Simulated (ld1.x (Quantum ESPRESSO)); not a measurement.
Nd (Z = 60): excitation energies, all-electron against PAW

Nd, PAW, made with ld1.x (Quantum ESPRESSO) 7.5 (PBE, scalar-relativistic). Core [Kr] 4d10 4f3, reference 5s2 5p6 5d1 6s1 6p0 (charge +1). Waves: 5s (bound): rcut 2.30, rcutus 2.65 bohr; 6s (bound): rcut 2.30, rcutus 2.65 bohr; 5p (bound): rcut 2.40, rcutus 2.75 bohr; 6p (bound, empty): rcut 2.40, rcutus 2.75 bohr; 5d (bound): rcut 3.40, rcutus 4.15 bohr; 5d channel at 1.4 Ry: rcut 3.40, rcutus 4.15 bohr. Local part: all-electron potential smoothed inside 3.00 bohr (lloc = -1). Core correction: a·sin(br)/r model core, default radius (ld1.x builds one for every PAW set, though the input has nlcc=.false.). Augmentation charge: BESSEL, radius 2.55 bohr.

Energies are relative to the spin-unpolarised reference configuration 5s2 5p6 5d1 6s1 6p0; without spin polarisation the order of configurations can differ from experiment. Not all tests gave a result: test run stopped at test 4 of 7 (negative rho).

Its overlap operator is not positive definite in a basis up to 400 Ry (lowest eigenvalue s -2.38), so the file is unfit for use: the generalised eigenproblem breaks down once the basis is large enough, and its test numbers describe a broken file.

| valence configuration | charge | ΔE all-electron (eV) | error AE − PS (meV) |
| --- | --- | --- | --- |
| 5s2 5p6 5d1 6s2 6p0 | 0 | -6.264 | -12 |
| 5s2 5p6 5d1 6s0 6p0 | +2 | 11.434 | -18 |
| 5s2 5p6 5d0 6s0 6p0 | +3 | 30.932 | -94 |

These tests converged, but a pseudo level misses the all-electron one widely, so the file describes the atom poorly there or has found another state: 5s2 5p6 5d0 6s0 6p0: empty 6s by 5.4 eV (a node warning on the way).

The ghost test of this file was not conclusive.

Time and hardware: the calculation behind this took 2.4 s on one thread (processor not recorded).
